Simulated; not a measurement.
Species: Rn1.8+. Configuration: [Xe] 4f14 5d(up 5, down 4.2) 6s2 6p5 (fractional occupations, a model configuration). Method: non-relativistic Kohn-Sham, PBE, spin-polarised, spherical densities, point nucleus; open shells are filled with parallel spins first (spin-orbit coupling, left out, can overturn this in heavy ions); relativity is left out, which matters for an element this heavy; computed with a radial shooting solver on a logarithmic mesh with Libxc functionals.

Normalised radial functions P(r) = r R(r), r in bohr:

r           5d up    6s up
0.00193    0.0001   0.0417
0.002595   0.0001   0.0528
0.003517   0.0003   0.0656
0.004729   0.0007   0.0785
0.006358   0.0016   0.0894
0.008617   0.0038   0.0946
0.01159    0.0084   0.0878
0.0157     0.0186   0.0615
0.02111    0.0389   0.0120
0.02861    0.0784  -0.0596
0.03846    0.1445  -0.1278
0.05171    0.2417  -0.1517
0.07009    0.3553  -0.0823
0.09423    0.4180   0.0731
0.1277     0.3269   0.2087
0.1717     0.0189   0.1485
0.2327    -0.4093  -0.1248
0.3128    -0.6065  -0.3061
0.4206    -0.2992  -0.0999
0.57       0.4206   0.3361
0.7664     1.0147   0.4208
1.039      1.0926  -0.0692
1.396      0.7353  -0.6607
1.893      0.3202  -0.8481
2.545      0.0904  -0.5933
3.421      0.0145  -0.2472
4.636      0.0011  -0.0563
6.234      0.0000  -0.0065

5d up: eigenvalue -73.939 eV, 2 radial nodes at r = 0.174, 0.482 bohr, <r> = 1.05 bohr, 90 % of the charge inside 1.54 bohr. 6s up: eigenvalue -34.652 eV, 5 radial nodes at r = 0.0223, 0.0830, 0.205, 0.451, 1.01 bohr, <r> = 1.99 bohr, 90 % of the charge inside 2.82 bohr.

The run behind this took 0.23 s of wall time on one thread of Arm Neoverse V2. The host was shared, so the time is rough.
